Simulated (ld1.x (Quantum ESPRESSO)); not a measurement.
Fr: excitation energies, all-electron against TM semilocal

```
Element                 : francium (Fr)
Generator               : ld1.x (Quantum ESPRESSO) 7.5
Type                    : norm-conserving Troullier–Martins (semilocal form)
Functional              : PBE
Relativity              : scalar-relativistic
Frozen core             : [Rn]
Valence charge          : 1
Reference configuration : 6d0.5 7s0.5 7p0
Partial waves           : 7s (bound): rc 4.00 bohr; 6d (bound): rc 4.20 bohr; 7p (bound, empty): rc 4.20 bohr
Local potential         : the p channel
Core correction         : Bessel-smoothed model core, default radius (core density twice the valence density)
```

Energies are relative to the spin-unpolarised reference configuration 6d0.5 7s0.5 7p0; without spin polarisation the order of configurations can differ from experiment.

```
valence configuration  charge  ΔE all-electron (eV)  error AE − PS (meV)
          6d0 7s1 7p0       0                -0.967                 -2.5
        6d0 7s0.5 7p0    +0.5                 0.567                 +5.1
          6d0 7s0 7p1       0                 0.640                 +1.8
          6d1 7s0 7p0       0                 0.960                 +0.8
```

Timing: the run behind this took 1.6 s of wall time on one thread (processor not recorded).
